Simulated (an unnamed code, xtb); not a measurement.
Final energies of [Ga(Me)2]+ (drawn as [CH3][Ga+][CH3]), multiplicity 1 in kcal/mol relative to the start "all coordinates scaled by 1.25", each level at its own relaxed geometry (xtb for GFN2-xTB, else the unnamed code in def2-TZVP; the unnamed code runs restricted). Saddle points were followed down their imaginary modes. A star marks a level that ends at another structure (bonds, symmetry or shape) than B3LYP (VWN5). These are local relaxations, not a global search.

The structure taken as zero, at B3LYP (VWN5)/def2-TZVP:

```xyz
9

Ga     0.0000     0.0001     0.0000
C      1.4835     0.2021    -1.2105
H      2.1511    -0.6549    -1.1047
H      2.0205     1.1211    -0.9685
H      1.1065     0.2528    -2.2336
C     -1.4835    -0.2021     1.2105
H     -2.0114    -1.1288     0.9781
H     -2.1591     0.6473     1.0940
H     -1.1076    -0.2377     2.2346
```
Charge +1, spin multiplicity 1.

Some of these ends are very flat (a mode under 20 cm⁻¹), so their symmetry is not resolved and earns no star.

```json
[
 {"start": "all coordinates scaled by 1.25", "ends at B3LYP (VWN5) as": "same bonds (D3d)", "GFN2-xTB": "0.0", "PBE": "0.0", "B3LYP (VWN5)": "0.0"},
 {"start": "positions of Ga1 and C6 exchanged", "ends at B3LYP (VWN5) as": "lost Ga–C, C–H, C–H; formed Ga–H, Ga–H, C–C (bonds: 1 C–C, 1 C–Ga, 4 C–H, 2 Ga–H) (C1)", "GFN2-xTB": "-14318.8*", "PBE": "71.4", "B3LYP (VWN5)": "?"}
]
```

Task: Estimate the withheld B3LYP (VWN5) energies.

Result: 
- positions of Ga1 and C6 exchanged, B3LYP (VWN5): 69.4

* positions of Ga1 and C6 exchanged, GFN2-xTB: lost C–H, C–H, C–H, C–H …; formed Ga–H, Ga–H, Ga–H, Ga–H … (bonds: 2 C–Ga, 6 Ga–H) (Ci). Its energy of -14318.8 kcal/mol is unphysical, far larger in size than the whole binding energy of the molecule: the GFN2-xTB calculation broke down from this start, and this end is not a real isomer.
